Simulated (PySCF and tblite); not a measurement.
Values are calculated unless marked as measured or tabulated.
C8H13FO2, numbered as in [CH3:1][O:2][C@H:3]1[CH2:4][C@@:5]2([CH2:6][F:7])[CH2:8][CH2:9][C@@H:10]1[O:11]2. Conformers came from 90 starts (ETKDG and KDG, MMFF94s, GFN2-xTB); geometries are GFN2-xTB. Free energies are B3LYP-D3(BJ)/def2-SVP (IEF-PCM, acetonitrile) single points with GFN2-xTB rigid-rotor and vibrational terms (modes under about 100 cm⁻¹ blended into free rotors). Symmetry numbers and mirror images are counted. Conformers within 2.5 kcal/mol (GFN2-xTB free energy) were kept, 4 at most. GIAO shieldings: wB97X-D/pcSseg-1 (IEF-PCM, acetonitrile). Shifts are against TMS (¹H), TMS (¹³C) at the same level; of two unlike H on one atom, a is the less shielded. Run with PySCF (density fitting) and tblite.

Torsions listed: C1–O2–C3–C4, O11–C5–C6–F7. The 5-ring runs over atoms 3–4–5–11–10. The 5-ring runs over atoms 5–8–9–10–11.

```
conformer                                                                                                                   shape  point group  mirror pair  ΔE(DFT)  Δ(G−E) at 298.15 K  δ H4a (ppm)
        1   5-ring envelope (ring torsions 32, -56, 57, -36, 2°); 5-ring envelope (ring torsions 2, 32, -55, 56, -36°); 171°, 77°           C1           no     0.00                0.00         2.52
        2    5-ring envelope (ring torsions 33, -56, 57, -36, 1°); 5-ring envelope (ring torsions 2, 33, -55, 56, -35°); 79°, 77°           C1           no     0.21               -0.03         2.27
        3  5-ring envelope (ring torsions 32, -56, 58, -37, 2°); 5-ring envelope (ring torsions 3, 32, -55, 56, -36°); 171°, 180°           C1           no     0.74               -0.05         2.14
        4   5-ring envelope (ring torsions 33, -57, 58, -36, 1°); 5-ring envelope (ring torsions 2, 33, -55, 56, -35°); 78°, 178°           C1           no     0.98               -0.07         1.90
```

Energies in kcal/mol; the thermal term leaves out symmetry numbers and mirror images.

Problem. Work out the weights at 298.15 K and the ¹H shift of H4a under fast exchange.

Solution. RT = 0.592 kcal/mol. Each conformer gets RT ln(σ/g), with σ the rotational symmetry number and g = 2 for a mirror pair: 1: σ = 1, g = 1, G = 0.00 + 0.00 + 0.00 = 0.00, 0.00 above the lowest, exp(−ΔG/RT) = 1.000; 2: σ = 1, g = 1, G = 0.21 − 0.03 + 0.00 = 0.18, 0.18 above the lowest, exp(−ΔG/RT) = 0.740; 3: σ = 1, g = 1, G = 0.74 − 0.05 + 0.00 = 0.69, 0.69 above the lowest, exp(−ΔG/RT) = 0.310; 4: σ = 1, g = 1, G = 0.98 − 0.07 + 0.00 = 0.90, 0.90 above the lowest, exp(−ΔG/RT) = 0.217. The sum is 2.267, so the weights are 44.1, 32.6, 13.7, 9.6 %. The averaged shift is 2.33 ppm. At 298.15 K the leading conformer alone gives 2.52 ppm and bare DFT energies give 2.33 ppm.

For its torsions the set is small; conformers may be missing.


Conformer gaps in def2-SVP on xTB geometries can be 2 kcal/mol too large for S=O, P=O and other polar bonds.

Cost: the run behind this (24 atoms in its input) took 7.9 min of wall time on one thread of Arm Neoverse V1. The host was shared, so the time is rough.
